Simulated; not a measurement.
Computed with an electronic-structure code on PBE0-D4/def2-TZVP structures; ΔE is electronic, products minus reactants. CCSD(T)/CBS is the MP2 limit (def2-TZVPP, def2-QZVPP) plus CCSD(T) − MP2 in def2-TZVPP, frozen cores. DFT in def2-TZVPP. B3LYP here is the variant with VWN-RPA as its local correlation; programs differ in this. For Br outer-core shells are correlated without core-valence functions, which leaves a few kJ/mol of doubt a bond. Scalar relativity is left out up to krypton. One conformer a species, not always the lowest.

Reaction (redistribution): `S[SiH2]CCl` + `N[SiH2][SiH](F)Br` → `ClC[SiH2]Br` + `N[SiH2][SiH](F)S`

| level | ΔE (eV) |
| --- | --- |
| B3LYP-D4 | 0.00 |
| B2PLYP | 0.01 |
| PBE0 | 0.00 |
| B3LYP | 0.02 |
| HF/def2-TZVPP | 0.08 |
| SCS-MP2/def2-TZVPP | 0.00 |
| MP2/CBS(def2) | -0.01 |
| CCSD/CBS(def2) | 0.01 |

(1) What does CCSD(T)/CBS give? (Best estimate.)

Largest T1 diagnostic among the species: 0.012.

Answers

(1) The program gave: 0.00 eV. The listed levels differ from it by 0.00, 0.01, 0.00, 0.02, 0.08, 0.00, -0.01, 0.01 eV.

In def2-TZVPP, CCSD(T) changes the Hartree–Fock value by −0.08 eV (the triples alone add −0.01 eV) and MP2 changes it by −0.09 eV.

CCSD(T)/CBS has its own doubt, a few kJ/mol and more with outer-core shells, so smaller differences from it don't rank the levels.

Wall-clock times of runs on species here (8 to 11 atoms): PBE0-D4/def2-TZVPP single point (4 runs), 3.2 to 4.1 s each; CCSD(T)/def2-TZVPP single point (4 runs), 67 s to 3.6 min each. They ran on 2 to 4 threads of various AMD EPYC, Arm Neoverse and Intel Xeon processors. The hosts were shared, so the times are rough. The program was a development build.
